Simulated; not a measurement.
**Nudged elastic band run: CH5FO3Si**

Input file:

```yaml
crystal:
  periodic: [false, false, false]
  atoms:
    - { symbol: O, position_ang: [-1.167512, -1.20485, -0.457319] }
    - { symbol: Si, position_ang: [-0.237876, -0.11619, 0.48016] }
    - { symbol: O, position_ang: [0.607385, -0.969159, 1.720555] }
    - { symbol: O, position_ang: [-1.007381, 1.17906, 1.308087] }
    - { symbol: C, position_ang: [0.723959, 0.70554, -0.987575] }
    - { symbol: F, position_ang: [0.175128, 0.049207, -2.161269] }
    - { symbol: H, position_ang: [-0.804438, -0.876766, -1.401939] }
    - { symbol: H, position_ang: [0.634655, -1.932023, 1.344188] }
    - { symbol: H, position_ang: [-1.234347, 0.757816, 2.224409] }
    - { symbol: H, position_ang: [0.545034, 1.806287, -1.074458] }
    - { symbol: H, position_ang: [1.830793, 0.544079, -0.974238] }
basis:
  gaussian: { orbitals: STO-3G }
hamiltonian:
  xc: pbe
  dispersion: d4
neb:
  order_check: false
  images: 5
  f_tol: 0.5
  max_iterations: 60
  initial_path: idpp
  final_atoms:
    - { symbol: O, position_ang: [-1.67225954, -1.07411758, -0.3436711] }
    - { symbol: Si, position_ang: [-0.27652333, -0.28708072, 0.29246576] }
    - { symbol: O, position_ang: [0.41257074, -1.61049549, 1.15574221] }
    - { symbol: O, position_ang: [-0.67389414, 1.04662083, 1.31909787] }
    - { symbol: C, position_ang: [0.88409231, 0.5877463, -1.00152019] }
    - { symbol: F, position_ang: [1.47979419, -0.27354259, -1.95605813] }
    - { symbol: H, position_ang: [-2.07664278, -0.35657892, -0.96862692] }
    - { symbol: H, position_ang: [1.32578175, -1.23479391, 1.46190933] }
    - { symbol: H, position_ang: [-1.30581712, 0.61855427, 2.01781011] }
    - { symbol: H, position_ang: [0.28655891, 1.38553211, -1.52433841] }
    - { symbol: H, position_ang: [1.68173899, 1.14115668, -0.43220954] }
```

Launched with:

```bash
$ dft run input.yaml --threads 1 --pin off --max-ram 2048MiB --backend cpu --events-out ev --progress --plain --runs-dir out
```

Output, in part (warnings, iteration lines, the closing report on the highest movable image, with atoms numbered from 0):

```
NEB end point (image 0): max|allowed force component| = 1.144e-2 eV/Å (the criterion of neb.relax_end_points is 1.000e-1)
NEB end point (image 6): max|allowed force component| = 1.179e-2 eV/Å (the criterion of neb.relax_end_points is 1.000e-1)
NEB iter   1: max|band force component| = 8.773e-1 eV/Å  barrier→ = 0.5095 eV  barrier← = 0.1850 eV  Δτ_max = 0.1119 Å  (169 SCF iters)
NEB iter   2: max|band force component| = 4.411e-1 eV/Å  barrier→ = 0.4000 eV  barrier← = 0.0755 eV  CI = image 3  Δτ_max = 0.0000 Å  (257 SCF iters)
Total energy: -17610.50608564 eV, -647.1741618176 hartree
Atom 0 at    -1.703072    -0.822012    -0.192288 Å, force    -0.010187     0.245352    -0.135722 eV/Å
Atom 1 at    -0.242271    -0.130953     0.428639 Å, force    -0.027920    -0.058577    -0.106767 eV/Å
Atom 2 at     0.304763    -1.313686     1.536365 Å, force     0.098731    -0.117313     0.546294 eV/Å
Atom 3 at    -0.452613     1.277630     1.399061 Å, force    -0.113733     0.026152    -0.091522 eV/Å
Atom 4 at     0.813239     0.482696    -1.072092 Å, force    -0.061153    -0.248091    -0.357677 eV/Å
Atom 5 at     0.525539    -0.250217    -2.269346 Å, force     0.110859     0.234988     0.328254 eV/Å
Atom 6 at    -1.819056    -0.298585    -1.083040 Å, force    -0.029389    -0.144300     0.136874 eV/Å
Atom 7 at     0.998923    -1.909493     1.071309 Å, force    -0.015513     0.059992    -0.322314 eV/Å
Atom 8 at    -0.841765     0.897626     2.278089 Å, force     0.008008    -0.031584     0.000915 eV/Å
Atom 9 at     0.568675     1.567174    -1.228195 Å, force     0.048443     0.063739     0.000457 eV/Å
Atom 10 at     1.913039     0.442821    -0.847900 Å, force    -0.008146    -0.030358     0.001207 eV/Å
Dipole moment:     0.196723     0.012076    -0.080676 e Å
```

The forces met the threshold. The threshold of 0.5 eV/Å is loose, so the images may lie well off the minimum-energy path. The order of the stationary point at the top wasn't checked. Limits of this set-up: minimal basis.

Final band (atoms are numbered from 1 in the order of the input):

```
image  path coordinate (Å)  energy (kJ/mol)  dihedral O1–Si2–O3–H8 (°)
    0                 0.00              0.0                         22
    1                 0.50             11.5                         43
    2                 1.01             30.3                         65
    3                 1.51             38.6                         96
    4                 2.02             38.5                        134
    5                 2.52             33.1                        160
    6                 3.03             31.3                        173
```

The run took 23 s on 1 thread of Intel(R) Xeon(R) 6975P-C (Granite Rapids), with other jobs on the host, peak memory 0.12 GiB.
